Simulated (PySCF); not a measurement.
Choosing a molecule for a target property.

All species are isolated and taken at one optimised geometry, non-relativistic unless stated; the electronic structure was computed with PySCF and density fitting.

Dipoles, sizes and rotational constants follow the conformer. The torsions of the flexible species, by atom-mapped SMILES:
- `[CH2:1]=[CH:2][PH:3][CH:4]1[CH2:5][CH2:6]1`: C1–C2–P3–C4 121°, C2–P3–C4–C5 96°
- `[F:1]/[CH:2]=[C:3](/[Cl:4])[O:5][CH2:6][F:7]`: C2–C3–O5–C6 -140°, C3–O5–C6–F7 69°
- `[CH3:1][CH2:2][Si:3]1([PH2:4])[CH2:5][S:6][CH2:7]1`: C1–C2–Si3–P4 -41°, H–P4–Si3–C2 84°, H–P4–Si3–C2 177°
- `[N:1]#[C:2]/[C:3](=[CH:4]\[F:5])[CH2:6][SiH3:7]`: C2–C3–C6–Si7 76°
- `[CH3:1][CH2:2][P:3]([CH3:4])([CH3:5])=[S:6]`: C1–C2–P3–C4 72°

**Question.** Wanted: HOMO energy below -7.8 eV (CAM-B3LYP/def2-SVPD) and HOMO–LUMO gap above 9.3 eV (CAM-B3LYP/def2-SVPD), at GFN2-xTB geometries. Which candidate meets both?
A. `F/C=C(/Cl)OCF`
B. `CC[Si]1(P)CSC1`
C. `P(C1CC1)C=C`
D. `N#C/C(=C\F)C[SiH3]`

**Answer.** A. Computed values:
| species | HOMO energy | HOMO–LUMO gap |
| --- | --- | --- |
| N#C/C(=C\F)C[SiH3] | -9.04 eV | 8.62 eV |
| F/C=C(/Cl)OCF | -8.71 eV | 9.60 eV |
| P(C1CC1)C=C | -7.97 eV | 8.91 eV |
| CC[Si]1(P)CSC1 | -7.59 eV | 8.27 eV |

**Question.** Wanted: smallest rotational constant between 1 GHz and 1.3 GHz (GFN2-xTB) and dipole moment above 2 D (CAM-B3LYP/def2-SVPD), at GFN2-xTB geometries. Which candidate meets both?
A. `CC[Si]1(P)CSC1`
B. `F/C=C(/Cl)OCF`
C. `C=CPC1CC1`
D. `CCP(C)(C)=S`
E. `N#C/C(=C\F)C[SiH3]`

**Answer.** E. Computed values:
```csv
species,smallest rotational constant,dipole moment
CC[Si]1(P)CSC1,0.796 GHz,2.10 D
N#C/C(=C\F)C[SiH3],1.060 GHz,4.73 D
F/C=C(/Cl)OCF,1.150 GHz,1.79 D
C=CPC1CC1,1.422 GHz,1.19 D
CCP(C)(C)=S,1.559 GHz,4.93 D
```

**Question.** Wanted: lowest triplet excitation (Tamm–Dancoff) above 5 eV (TDA CAM-B3LYP/def2-SVPD) and electronic spatial extent ⟨r²⟩ about the centre of nuclear charge below 1300 bohr² (CAM-B3LYP/def2-SVPD), at GFN2-xTB geometries. Which candidate meets both?
A. `CC[Si]1(P)CSC1`
B. `CC(C)(C)C#P`
C. `C=CPC1CC1`
D. `CCP(C)(C)=S`
E. `N#C/C(=C\F)C[SiH3]`

**Answer.** D. Computed values:
```
           species  lowest triplet excitation (Tamm–Dancoff)  electronic spatial extent ⟨r²⟩ about the centre of nuclear charge
       CC(C)(C)C#P                                   3.33 eV                                                          831 bohr²
N#C/C(=C\F)C[SiH3]                                   3.54 eV                                                         1084 bohr²
         C=CPC1CC1                                   4.11 eV                                                          893 bohr²
    CC[Si]1(P)CSC1                                   4.34 eV                                                         1555 bohr²
       CCP(C)(C)=S                                   5.57 eV                                                          971 bohr²
```

Run times: 6 timed runs behind this (TDDFT CAM-B3LYP/def2-SVPD; inputs of 10 to 18 atoms) took 23 s to 2 min of wall time each (median 42 s), on one thread of various Arm Neoverse and Intel Xeon processors (where recorded). Some hosts were shared, so the times are rough.
